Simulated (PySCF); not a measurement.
Isomers of C8H11N, one GFN2-xTB conformer each. Single-point energies are computed at PBE0/pcSseg-1 (PySCF, gas phase, no added dispersion term), electronic only.

Question: Rank them by PBE0/pcSseg-1 energy, lowest first (kJ/mol).
A. `CN(C)C1=CC=CC=C1`
B. `[CH3:1][NH:2][c:3]1[cH:4][cH:5][cH:6][cH:7][c:8]1[CH3:9]` with C1–N2–C3–C4 -14°
C. `[CH3:1][CH:2]([CH3:3])[c:4]1[cH:5][cH:6][n:7][cH:8][cH:9]1` with C1–C2–C4–C5 -62°
D. `[CH:1]#[C:2][C@@H:3]1[CH2:4][C@@H:5]([CH3:6])[CH2:7][CH:8]=[N:9]1` with C2–C3–C4–C5 -73°, C3–C4–C5–C6 177°, C4–C5–C7–C8 43°, C5–C7–C8–N9 -14°

Answer: B (0.0), C (3.7), A (37.4), D (241.9).

As drawn, the lowest has an aromatic ring and an N–H bond, which the highest lacks; the highest has a C≡C bond and a C=N bond, which the lowest lacks. Neighbours about 10 kJ/mol apart or less (CNc1ccccc1C and CC(C)c1ccncc1) can change places with a better method, another conformer or zero-point energy. GFN2-xTB itself gives, in the same order: 5.9, 0.0, 16.8, 182.0. GFN2-xTB puts CC(C)c1ccncc1 lowest instead; measured from each level's own lowest isomer, the values differ by up to 59.9 kJ/mol (C#C[C@@H]1C[C@@H](C)CC=N1: 182.0 against 241.9).

Which frontier levels, dipoles and rotational constants go with these structures?

| SMILES | HOMO (eV, PBE0/pcSseg-1) | LUMO (eV) | dipole (D) | A, B, C (MHz) |
| --- | --- | --- | --- | --- |
| CNc1ccccc1C | -5.64 | 0.22 | 2.01 | 2486, 1526, 958.4 |
| CC(C)c1ccncc1 | -7.24 | -0.58 | 2.82 | 3499, 1098, 1018 |
| CN(C)c1ccccc1 | -5.53 | 0.13 | 2.07 | 3550, 1238, 931.0 |
| C#C[C@@H]1C[C@@H](C)CC=N1 | -6.88 | -0.05 | 2.42 | 2414, 1420, 1095 |

Timing: 4 timed runs behind this (PBE0/pcSseg-1 NMR shielding; inputs of 20 atoms) needed 36 to 70 s of wall time each, on one thread (processor not recorded).
